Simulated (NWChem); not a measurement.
|  | SMILES | formula | geometry optimised at |
|---|---|---|---|
| A | [Cl][Al]([F])[OH] | AlHOClF | PBE0/def2-SVP |
| B | CO[Te]F | CH3FOTe | PBE0/def2-SVP |
| C | [SiH3][Bi]([Cl])[Cl] | SiBiH3Cl2 | PBE0/def2-SVP |
| D | [OH][AlH][AsH2] | AlAsH4O | PBE0/def2-SVP |

Task: Rank by dipole moment, lowest first, as NWChem gives it at PBE/def2-SVP; def2 core potentials past Kr. Flexible species stand in one conformer each, which need not be the lowest.

Result: D (1.54 D), A (1.88 D), B (2.21 D), C (3.46 D)
